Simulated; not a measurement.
Reaction (ligand exchange at the Al–C bond): `[CH3][Al]1[BH][SiH2]1` + `BO` → `B[O][Al]1[BH][SiH2]1` + CH₄

Calculated with an electronic-structure code (gas phase, PBE0-D4/def2-TZVP geometries, no zero-point term in ΔE). CCSD(T)/CBS adds triple-zeta CCSD(T) − MP2 to the extrapolated MP2 energy (def2 sets, frozen cores). This one scheme is used for every species. DFT in def2-TZVPP. Each species was taken in one conformer, which may not be the lowest. Close contacts that the SMILES don't draw, and that count in the energies: H···Al 1.92 Å in `[CH3][Al]1[BH][SiH2]1`; H···Al 1.94 Å in `B[O][Al]1[BH][SiH2]1`.

| level | ΔE (kJ/mol) | difference from CCSD(T)/CBS |
| --- | --- | --- |
| PBE-D4 | -109.9 | 13.9 |
| B97M-V | -125.7 | -1.9 |
| PBE0-D4 | -114.2 | 9.6 |
| r2SCANh-D4 | -122.7 | 1.1 |
| r2SCAN0-D4 | -123.5 | 0.3 |
| ωB97M-V | -121.1 | 2.7 |
| PBE-QIDH | -120.7 | 3.1 |
| PBE | -109.4 | 14.4 |
| BLYP | -124.2 | -0.4 |
| CAM-B3LYP | -128.9 | -5.1 |
| RPA@PBE/def2-TZVPP | -122.4 | 1.4 |
| CCSD/def2-SVP | -126.8 | -3.0 |
| MP2/def2-TZVPP | -126.1 | -2.3 |
| CCSD(T)/def2-TZVPP | -124.1 | -0.3 |
| SCS-MP2/def2-QZVPP | -129.9 | -6.1 |
| MP2/CBS(def2) | -125.9 | -2.1 |
| CCSD(T)/CBS | -123.8 | 0 |

Largest T1 diagnostic among the species: 0.015.

From PBE to PBE0 (25 % exact exchange), in def2-TZVPP and without D4, ΔE moves by −4.4 kJ/mol. In def2-TZVPP, CCSD(T) changes the Hartree–Fock value by +18.6 kJ/mol (the triples alone add +2.8 kJ/mol) and MP2 changes it by +16.6 kJ/mol.

CCSD(T)/CBS has its own doubt, a few kJ/mol and more with outer-core shells, so smaller differences from it don't rank the levels.

Wall times of runs on species here (5 to 10 atoms): CCSD(T)/def2-SVP single point (4 runs), 0.2 to 6 s each; r2SCAN0-D4/def2-TZVPP single point (4 runs), 0.5 to 11 s each; CCSD(T)/def2-QZVPP single point (2 runs), 4.8 to 37 s each; PBE0-D4/def2-TZVP vibrational analysis (4 runs), 1.7 s to 4 min each. They ran on 2 threads of Arm Neoverse V1 (where recorded). Some hosts were shared, so the times are rough. The program was a development build.
